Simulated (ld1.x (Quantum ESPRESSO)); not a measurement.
Pseudopotential generation for promethium: TM semilocal, PBEsol, scalar-relativistic.

ld1.x (Quantum ESPRESSO) 7.5 was run on this input:

```
&input
   title='Pm', zed=61., rel=1, dft='PBESOL', iswitch=3,
   config='[Xe] 4f5 5d0 6s1.75 6p0',
   nld=4, rlderiv=4.25, eminld=-2.0, emaxld=5.0, deld=0.02
 /
 &inputp
   pseudotype=1, tm=.true., lloc=2,
   nlcc=.false.,
   file_pseudopw='Pm.pp', file_wfcaegen='ae.wfc', file_wfcncgen='nc.wfc'
 /
4
6S  1  0   1.75   0.00  3.00  3.00  0.0
6P  2  1   0.00   0.00  3.90  3.90  0.0
4F  4  3   5.00   0.00  1.50  1.50  0.0
5D  3  2   0.00   0.00  2.85  2.85  0.0
 &test
   configts(1)='4f5 5d0 6s1.75 6p0'
 /
```

Command:

```bash
ld1.x < Pm.in > Pm.out
```

Output (shortened: banner, matrices, multipoles, cross overlaps and the repeated all-electron block are left out):

```
Program LD1 v.7.5
     --------------------------- All-electron run ----------------------------

     Pm
     scalar relativistic calculation

     atomic number is 61.00
     dft =PBESOL   lsd =0 sic =0 latt =0  beta=0.20 tr2=1.0E-14
     Exchange-correlation= PBESOL
                           (   1   4  10   8   0   0   0)
     mesh =1259 r(mesh) = 100.89962 a.u. xmin = -7.00 dx = 0.01250
     1 Ry =  13.60569312 eV, c = 137.03599908

     n l     nl                  e(Ry)          e(Ha)          e(eV)
     1 0     1S 1( 2.00)     -3307.9009     -1653.9504    -45006.2842
     2 0     2S 1( 2.00)      -537.9303      -268.9651     -7318.9143
     2 1     2P 1( 6.00)      -480.4479      -240.2239     -6536.8265
     3 0     3S 1( 2.00)      -117.3674       -58.6837     -1596.8648
     3 1     3P 1( 6.00)       -99.3211       -49.6605     -1351.3318
     4 0     4S 1( 2.00)       -23.4007       -11.7004      -318.3830
     4 1     4P 1( 6.00)       -17.4784        -8.7392      -237.8063
     3 2     3D 1(10.00)       -74.5779       -37.2889     -1014.6837
     5 0     5S 1( 2.00)        -3.1833        -1.5917       -43.3110
     5 1     5P 1( 6.00)        -1.7708        -0.8854       -24.0928
     4 2     4D 1(10.00)        -9.1169        -4.5585      -124.0418
     4 3     4F 1( 5.00)        -0.2634        -0.1317        -3.5838
     5 2     5D 1( 0.00)        -0.2273        -0.1136        -3.0921
     6 0     6S 1( 1.75)        -0.3452        -0.1726        -4.6972
     6 1     6P 1( 0.00)        -0.1586        -0.0793        -2.1574

     final scf error:  2.8E-15 reached in  30 iterations

     Etot =  -20033.867107 Ry,  -10016.933554 Ha, -272574.647929 eV

     Ekin =   21367.951805 Ry,   10683.975903 Ha,  290725.794926 eV
     Encl =  -48715.317767 Ry,  -24357.658883 Ha, -662805.663923 eV
     Eh   =    7763.456839 Ry,    3881.728419 Ha,  105627.211322 eV
     Exc  =    -449.957984 Ry,    -224.978992 Ha,   -6121.990254 eV

     normalization and overlap integrals

     s(1S/1S) =  1.000000  <r> =   0.0232  <r2> =    0.0007  r(max) =   0.0148
     s(2S/2S) =  1.000000  <r> =   0.0990  <r2> =    0.0116  r(max) =   0.0843
     s(2P/2P) =  1.000000  <r> =   0.0871  <r2> =    0.0093  r(max) =   0.0673
     s(3S/3S) =  1.000000  <r> =   0.2606  <r2> =    0.0776  r(max) =   0.2379
     s(3P/3P) =  1.000000  <r> =   0.2589  <r2> =    0.0777  r(max) =   0.2350
     s(4S/4S) =  1.000000  <r> =   0.5930  <r2> =    0.3969  r(max) =   0.5497
     s(4P/4P) =  1.000000  <r> =   0.6280  <r2> =    0.4485  r(max) =   0.5779
     s(3D/3D) =  1.000000  <r> =   0.2363  <r2> =    0.0657  r(max) =   0.1924
     s(5S/5S) =  1.000000  <r> =   1.4399  <r2> =    2.3336  r(max) =   1.2861
     s(5P/5P) =  1.000000  <r> =   1.6930  <r2> =    3.2614  r(max) =   1.4574
     s(4D/4D) =  1.000000  <r> =   0.6885  <r2> =    0.5503  r(max) =   0.6000
     s(4F/4F) =  1.000000  <r> =   1.0640  <r2> =    1.6016  r(max) =   0.6387
     s(5D/5D) =  1.000000  <r> =   3.1575  <r2> =   12.2650  r(max) =   2.1741
     s(6S/6S) =  1.000000  <r> =   4.2396  <r2> =   20.3150  r(max) =   3.6753
     s(6P/6P) =  1.000000  <r> =   5.6689  <r2> =   36.5813  r(max) =   4.7785

     ------------------------ End of All-electron run ------------------------

     --------------------- Generating NC pseudopotential ---------------------

      Generating local pot.: lloc=2, matching radius rcloc =   2.8500

      Wfc   6S  rcut= 2.972  Using Troullier-Martins method

      Wfc   6P  rcut= 3.912  Using Troullier-Martins method

      Wfc   4F  rcut= 1.513  Using Troullier-Martins method

     ------------------- End of pseudopotential generation -------------------

     Computing logarithmic derivative in   4.24353
     Message from routine run_pseudo:
     Warning: convergence not achieved
     Computing logarithmic derivative in   4.24353
     Computing the partial wave expansion
     R is outside the sphere for l=    0 j= 0.00
     R is outside the sphere for l=    1 j= 0.00
       no projector for channel:   2
     R is outside the sphere for l=    3 j= 0.00

     ---------------------- Testing the pseudopotential ----------------------

     Pm
     scalar relativistic calculation

     atomic number is 61.00   valence charge is  7.00
     dft =PBESOL   lsd =0 sic =0 latt =0  beta=0.20 tr2=1.0E-14
     mesh =1259 r(mesh) = 100.89962 xmin = -7.00 dx = 0.01250

     n l     nl             e AE (Ry)        e PS (Ry)    De AE-PS (Ry)
     4 3     4F   1( 5.00)       -0.26340       -0.26340       -0.00000
     3 2     5D   1( 0.00)       -0.22726       -0.22726       -0.00000
     1 0     6S   1( 1.75)       -0.34524       -0.34524       -0.00000
     2 1     6P   1( 0.00)       -0.15856       -0.15856        0.00000

     eps = 3.4E-10  iter =201

     Etot =  -20033.867107 Ry,  -10016.933554 Ha, -272574.647929 eV
     Etotps =   -26.595266 Ry,     -13.297633 Ha,    -361.847022 eV

     Ekin =     105.749591 Ry,      52.874795 Ha,    1438.796483 eV
     Encl =     -71.818989 Ry,     -35.909494 Ha,    -977.147120 eV
     Ehrt =      26.558830 Ry,      13.279415 Ha,     361.351284 eV
     Ecxc =      -6.334885 Ry,      -3.167443 Ha,     -86.190502 eV
     Epseu=     -80.749812 Ry,     -40.374906 Ha,   -1098.657168 eV

     ---------------------- End of pseudopotential test ----------------------
```

Generation and configuration tests took about 2.8 s on one core of a shared server CPU.

Transferability test of the new file with ld1.x, input:

```
&input
   title='Pm', zed=61., rel=1, dft='PBESOL', iswitch=2,
   config='[Xe] 4f5 5d0 6s1.75 6p0'
 /
 &test
   file_pseudo='Pm.pp', nconf=8,
   configts(1)='4f5 5d0 6s1.75 6p0',
   configts(2)='4f5 5d0 6s2 6p0',
   configts(3)='4f5 5d0 6s1 6p0',
   configts(4)='4f5 5d0 6s0 6p0',
   configts(5)='4f5 5d0 6s1.5 6p0',
   configts(6)='4f5 5d0 6s0 6p1',
   configts(7)='4f5 5d1 6s0 6p0',
   configts(8)='4f4 5d1 6s2 6p0'
 /
```

```bash
ld1.x < Pm.test.in > Pm.test.out
```

Pseudopotential blocks of its output, shortened (energy terms left out; the distinct warnings before each block abridged to one line each):

```
     Warning: convergence not achieved
     ---------------------- Testing the pseudopotential ----------------------

     n l     nl             e AE (Ry)        e PS (Ry)    De AE-PS (Ry)
     4 3     4F   1( 5.00)       -0.26340       -0.26340       -0.00000
     3 2     5D   1( 0.00)       -0.22726       -0.22726       -0.00000
     1 0     6S   1( 1.75)       -0.34524       -0.34524       -0.00000
     2 1     6P   1( 0.00)       -0.15856       -0.15856        0.00000

     eps = 3.3E-10  iter =201

     Etot =  -20033.867107 Ry,  -10016.933554 Ha, -272574.647929 eV
     Etotps =   -26.595266 Ry,     -13.297633 Ha,    -361.847022 eV

     ---------------------- End of pseudopotential test ----------------------

          Warning: convergence not achieved
     ---------------------- Testing the pseudopotential ----------------------

     n l     nl             e AE (Ry)        e PS (Ry)    De AE-PS (Ry)
     4 3     4F   1( 5.00)       -0.16088       -0.16164        0.00076
     3 2     5D   1( 0.00)       -0.13369       -0.13425        0.00056
     1 0     6S   1( 2.00)       -0.26167       -0.26152       -0.00015
     2 1     6P   1( 0.00)       -0.08849       -0.08823       -0.00026

     eps = 1.9E-10  iter =201

     Etot =  -20033.942865 Ry,  -10016.971433 Ha, -272575.678671 eV
     Etotps =   -26.671043 Ry,     -13.335522 Ha,    -362.878033 eV
     dEtot_ae =      -0.075758 Ry
     dEtot_ps =      -0.075778 Ry,   Delta E=       0.000020 Ry

     ---------------------- End of pseudopotential test ----------------------

          Warning: convergence not achieved
     ---------------------- Testing the pseudopotential ----------------------

     n l     nl             e AE (Ry)        e PS (Ry)    De AE-PS (Ry)
     4 3     4F   1( 5.00)       -0.60282       -0.60086       -0.00196
     3 2     5D   1( 0.00)       -0.53494       -0.53137       -0.00357
     1 0     6S   1( 1.00)       -0.61061       -0.61004       -0.00056
     2 1     6P   1( 0.00)       -0.38535       -0.38675        0.00140

     eps = 1.8E-11  iter =201

     Etot =  -20033.509903 Ry,  -10016.754951 Ha, -272569.787911 eV
     Etotps =   -26.237907 Ry,     -13.118953 Ha,    -356.984905 eV
     dEtot_ae =       0.357205 Ry
     dEtot_ps =       0.357359 Ry,   Delta E=      -0.000154 Ry

     ---------------------- End of pseudopotential test ----------------------

          ---------------------- Testing the pseudopotential ----------------------

     n l     nl             e AE (Ry)        e PS (Ry)    De AE-PS (Ry)
     4 3     4F   1( 5.00)       -1.11842       -1.11001       -0.00841  !
     3 2     5D   1( 0.00)       -0.99548       -0.96500       -0.03048  !
     1 0     6S   1( 0.00)       -0.98657       -0.94331       -0.04326  !
     2 1     6P   1( 0.00)       -0.70339       -0.67119       -0.03219  !

     eps = 4.0E-15  iter = 12

     Etot =  -20032.713119 Ry,  -10016.356560 Ha, -272558.947124 eV
     Etotps =   -25.455451 Ry,     -12.727725 Ha,    -346.339053 eV
     dEtot_ae =       1.153988 Ry
     dEtot_ps =       1.139815 Ry,   Delta E=       0.014173 Ry

     ---------------------- End of pseudopotential test ----------------------

          Warning: convergence not achieved
     ---------------------- Testing the pseudopotential ----------------------

     n l     nl             e AE (Ry)        e PS (Ry)    De AE-PS (Ry)
     4 3     4F   1( 5.00)       -0.37154       -0.37083       -0.00070
     3 2     5D   1( 0.00)       -0.32569       -0.32490       -0.00079
     1 0     6S   1( 1.50)       -0.43165       -0.43178        0.00013
     2 1     6P   1( 0.00)       -0.23193       -0.23238        0.00044

     eps = 4.9E-11  iter =201

     Etot =  -20033.770086 Ry,  -10016.885043 Ha, -272573.327892 eV
     Etotps =   -26.498188 Ry,     -13.249094 Ha,    -360.526220 eV
     dEtot_ae =       0.097021 Ry
     dEtot_ps =       0.097077 Ry,   Delta E=      -0.000056 Ry

     ---------------------- End of pseudopotential test ----------------------

          ---------------------- Testing the pseudopotential ----------------------

     n l     nl             e AE (Ry)        e PS (Ry)    De AE-PS (Ry)
     4 3     4F   1( 5.00)       -0.68911       -0.69238        0.00326
     3 2     5D   1( 0.00)       -0.59995       -0.58781       -0.01214  !
     1 0     6S   1( 0.00)       -0.65690       -0.64611       -0.01079  !
     2 1     6P   1( 1.00)       -0.43357       -0.43031       -0.00326

     eps = 1.8E-15  iter = 17

     Etot =  -20033.285765 Ry,  -10016.642882 Ha, -272566.738363 eV
     Etotps =   -26.018397 Ry,     -13.009199 Ha,    -353.998328 eV
     dEtot_ae =       0.581342 Ry
     dEtot_ps =       0.576868 Ry,   Delta E=       0.004474 Ry

     ---------------------- End of pseudopotential test ----------------------

          ---------------------- Testing the pseudopotential ----------------------

     n l     nl             e AE (Ry)        e PS (Ry)    De AE-PS (Ry)
     4 3     4F   1( 5.00)       -0.47138       -0.45236       -0.01902  !
     3 2     5D   1( 1.00)       -0.44339       -0.44723        0.00384
     1 0     6S   1( 0.00)       -0.54321       -0.53430       -0.00891  !
     2 1     6P   1( 0.00)       -0.33391       -0.32816       -0.00575  !

     eps = 3.4E-15  iter = 33

     Etot =  -20033.421830 Ry,  -10016.710915 Ha, -272568.589619 eV
     Etotps =   -26.155027 Ry,     -13.077514 Ha,    -355.857277 eV
     dEtot_ae =       0.445278 Ry
     dEtot_ps =       0.440238 Ry,   Delta E=       0.005039 Ry

     ---------------------- End of pseudopotential test ----------------------

          Warning: convergence not achieved
     ---------------------- Testing the pseudopotential ----------------------

     n l     nl             e AE (Ry)        e PS (Ry)    De AE-PS (Ry)
     4 3     4F   1( 4.00)       -0.55250       -0.63900        0.08650  !
     3 2     5D   1( 1.00)       -0.20988       -0.23588        0.02601  !
     1 0     6S   1( 2.00)       -0.29074       -0.28795       -0.00279
     2 1     6P   1( 0.00)       -0.09722       -0.08846       -0.00875  !

     eps = 2.2E-11  iter =201

     Etot =  -20033.762463 Ry,  -10016.881231 Ha, -272573.224170 eV
     Etotps =   -26.463020 Ry,     -13.231510 Ha,    -360.047735 eV
     dEtot_ae =       0.104644 Ry
     dEtot_ps =       0.132245 Ry,   Delta E=      -0.027601 Ry

     ---------------------- End of pseudopotential test ----------------------
```
